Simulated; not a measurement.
Results of a calculation; reference values are marked as such.
All-electron atom: He+ in 1s1.

Level of theory: non-relativistic Kohn-Sham, LDA (Slater exchange, Perdew-Wang correlation), spin-polarised, spherical densities, point nucleus; open shells are filled with parallel spins first (a radial shooting solver on a logarithmic mesh with Libxc functionals).

Energy parts (hartree):
| part | energy |
|---|---|
| total | -1.94176 |
| kinetic | 1.92380 |
| electron-nucleus | -3.92260 |
| Hartree | 0.60946 |
| exchange-correlation | -0.55243 |

Orbitals (lengths in bohr, moments of r in powers of bohr; <r^-3> diverges for s and p1/2; r(max) is where P^2 peaks):
| orbital | occ. | eigenvalue (hartree) | <r^-3> | r(max) |
|---|---|---|---|---|
| 1s up | 1 | -1.51045 | - | 0.5052 |
| 2s up | 0 | -0.21336 | - | 3.033 |
| 2p up | 0 | -0.18487 | 0.1807 | 2.476 |

The highest occupied level is 1s up at -41.101 eV. The electron density at the nucleus is 2.469 e/bohr^3. The density falls to 0.001 e/bohr^3 at r = 2.01 bohr.

Cost: the run behind this took 0.04 s (wall time) on one thread (processor not recorded).
